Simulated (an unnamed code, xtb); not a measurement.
Ranking isomers of C2H7BO2

9 gas-phase structures of C2H7BO2, found in a search over its isomers (lower ones may exist). Each was relaxed with GFN2-xTB; where two conformers were screened, the lower at r2SCAN-D4/def2-SVP is listed:

A. `BOCOC`, a singlet
B. `BO[C@H](C)O`, a singlet
C. `CBOCO`, a singlet
D. `COB(C)O`, a singlet
E. `COBOC`, a singlet
F. `BOCCO`, a singlet
G. `CCOBO`, a singlet
H. `OBCCO`, a singlet
I. `CCB(O)O`, a singlet

Make a reasoned guess at their ranking by r2SCAN-D4/def2-SVP single-point energy.

Calculated order at r2SCAN-D4/def2-SVP: I (0.0), D (8.3), G (17.7), E (31.2), H (48.5), C (54.6), B (61.1), F (71.0), A (74.9) kcal/mol.

Energies above the lowest of each column, in kcal/mol; the last columns are at PBE0-D3(BJ)/def2-SVP geometries and were run for some of them only (a dash: not run or not comparable):

| structure | GFN2-xTB | HF/STO-3G | r2SCAN-D4/def2-SVP | PBE0-D3(BJ)/def2-SVP | CCSD(T)/def2-SVP + ΔMP2/def2-TZVPP |
| --- | --- | --- | --- | --- | --- |
| I | 0.0 | 1.0 | 0.0 | 0.0 | 0.0 |
| D | 2.9 | 0.0 | 8.3 | 9.6 | 10.6 |
| G | 0.5 | 8.8 | 17.7 | 19.0 | – |
| E | 4.3 | 9.5 | 31.2 | – | – |
| H | 31.4 | 44.1 | 48.5 | – | – |
| C | 30.4 | 42.7 | 54.6 | – | – |
| B | 22.7 | 47.1 | 61.1 | – | – |
| F | 31.0 | 55.4 | 71.0 | – | – |
| A | 30.1 | 49.6 | 74.9 | – | – |

CCSD(T)/def2-SVP + ΔMP2/def2-TZVPP puts I lowest of those it was run on; HF/STO-3G picks D. Flexible structures stand in one conformer each, not always the lowest. Frequencies (PBE0-D3(BJ)/def2-SVP) were run for D, I alone. ΔMP2 is the change of the MP2 energy from the smaller to the larger basis.

Over these structures GFN2-xTB departs from r2SCAN-D4/def2-SVP by 12.3 kcal/mol on average once a common shift is removed. The r2SCAN-D4/def2-SVP energy: about 3 s on a shared host (unnamed code).

Hardware used for the timed runs behind this: 2 threads of Intel Xeon at 2.5 GHz (Skylake/Cascade Lake). The machines were shared, and the unnamed code was a development build.
